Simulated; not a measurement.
def2 core potentials replace the inner electrons of Sn.

B3LYP has the VWN-RPA correlation part, as in Gaussian. 

Z-matrix (Å, degrees):
```
Sn
C 1 2.1618
H 2 1.0992 1 106.10
H 2 1.0992 3 109.04 1 -113.65
C 2 1.4912 3 113.14 4 -126.87
C 5 1.4019 2 120.65 3 -28.60
C 6 1.3919 5 120.74 2 -177.67
H 7 1.0925 6 119.65 5 -179.90
H 6 1.0935 7 119.76 8 0.29
C 7 1.3939 8 120.13 6 179.94
H 10 1.0923 7 120.22 8 0.03
C 10 1.3942 11 120.22 7 179.90
C 12 1.3919 10 120.25 11 -179.91
H 12 1.0925 13 119.64 5 179.82
H 13 1.0935 12 119.78 14 -0.39
S 1 2.4236 2 105.70 3 72.63
Sn 16 2.4130 1 103.70 2 179.09
H 17 1.7062 16 106.92 1 179.51
S 17 2.4190 18 106.42 16 -119.92
Sn 19 2.4172 17 103.84 18 -179.80
H 20 1.7062 19 106.60 17 179.90
S 20 2.4141 21 106.96 19 -120.27
S 20 2.4192 21 106.35 19 119.54
Sn 23 2.4175 20 103.89 21 -179.57
H 24 1.7062 23 106.53 20 179.73
S 24 2.4154 25 106.99 23 -120.02
S 24 2.4171 25 106.59 23 120.08
```
Charge 0, multiplicity 1.

**Question.** What LUMO, HOMO–LUMO gap and HOMO does the program with B3LYP-D3(BJ)/def2-SVP // PBE0-D3(BJ)/def2-SVP give?

**Answer.** 
- LUMO = -2.09 eV
- HOMO–LUMO gap = 4.57 eV
- HOMO = -6.66 eV
